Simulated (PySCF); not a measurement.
(FGe)4CH26 adamantane, C₆H₁₂F₄Ge₄.
Bonds: Ge1–F2, Ge1–C3, Ge1–C9, Ge1–C13, C3–Ge4, Ge4–F5, Ge4–C6, Ge4–C14, C6–Ge7, Ge7–F8, Ge7–C9, Ge7–C10, C10–Ge11, Ge11–F12, Ge11–C13, Ge11–C14. Hydrogens: H15, H16 on C3; H17, H18 on C6; H19, H20 on C9; H21, H22 on C10; H23, H24 on C13; H25, H26 on C14.

NICS = −σ at a ghost point: NICS(0) at the centroid of the ring atoms, NICS(1) 1 Å to either side along the normal of their mean plane, zz for the tensor component along that normal. Level: GIAO PBE0/pcSseg-1 (pcSseg-2 on Ge) (PySCF, non-relativistic, gas phase) on the PBE0-D3(BJ)/def2-SVP geometry, one conformer. Spin–orbit coupling is left out although an atom past zinc is present.

Ring bond lengths (Å), with Mayer bond orders in brackets: Ge1–C3 1.948 (1.02), C3–Ge4 1.948 (1.02), Ge4–C6 1.949 (1.02), C6–Ge7 1.948 (1.02), Ge7–C9 1.948 (1.02), C9–Ge1 1.949 (1.02); Ge1–C3 1.948 (1.02), C3–Ge4 1.948 (1.02), Ge4–C14 1.948 (1.02), C14–Ge11 1.948 (1.02), Ge11–C13 1.949 (1.02), C13–Ge1 1.948 (1.02); Ge1–C9 1.949 (1.02), C9–Ge7 1.948 (1.02), Ge7–C10 1.949 (1.02), C10–Ge11 1.947 (1.02), Ge11–C13 1.949 (1.02), C13–Ge1 1.948 (1.02).

Q: What do the NICS probes read (ppm)?

A: 
```csv
ring,type,NICS(0),"NICS(1), two faces","NICS(1)zz, two faces",rms pucker (Å),"centre to ring atoms, mean (Å)"
Ge1–C3–Ge4–C6–Ge7–C9,6-membered ring with 3 Ge,-4.2,-2.0 / -3.9,3.7 / -4.5,0.33,1.86
Ge1–C3–Ge4–C14–Ge11–C13,6-membered ring with 3 Ge,-4.2,-2.0 / -3.9,3.7 / -4.5,0.33,1.86
Ge1–C9–Ge7–C10–Ge11–C13,6-membered ring with 3 Ge,-4.2,-2.0 / -3.9,3.7 / -4.5,0.33,1.86
```

Q: What do they say, and how far can they be read as aromaticity?

A: 
- Ge1–C3–Ge4–C6–Ge7–C9: mean NICS(1)zz -0.4 ppm, near zero. Ge1, C3, Ge4, C6, Ge7, C9 have four or more neighbours; no verdict on aromaticity is drawn. The two faces differ by 8.2 ppm, so no symmetry operation interchanges them.
- Ge1–C3–Ge4–C14–Ge11–C13: mean NICS(1)zz -0.4 ppm, near zero. Ge1, C3, Ge4, Ge11, C13, C14 have four or more neighbours, so the value isn't read as a sign of a π ring current. The two faces differ by 8.2 ppm, so no symmetry operation interchanges them.
- Ge1–C9–Ge7–C10–Ge11–C13: mean NICS(1)zz -0.4 ppm, near zero. Ge1, Ge7, C9, C10, Ge11, C13 have four or more neighbours, so the value isn't read as a sign of a π ring current. The two faces differ by 8.2 ppm, so no symmetry operation interchanges them.

Q: At the second NICS(1) probe listed for ring Ge1–C9–Ge7–C10–Ge11–C13, 1 Å off the ring, how large is the induced field along the normal in 14.1 T applied along it?

A: NICSzz × B0 = -4.5 ppm × 14.1 T = -63 μT, against the applied field.

Time and hardware: the PBE0/pcSseg-1 Ge:pcSseg-2 NMR shielding run behind this (26 atoms in its input) needed 5.2 min on 2 threads of Intel Xeon Platinum 8259CL, with a peak memory of 4.8 GiB. The machine was shared with other jobs, which can slow a run.
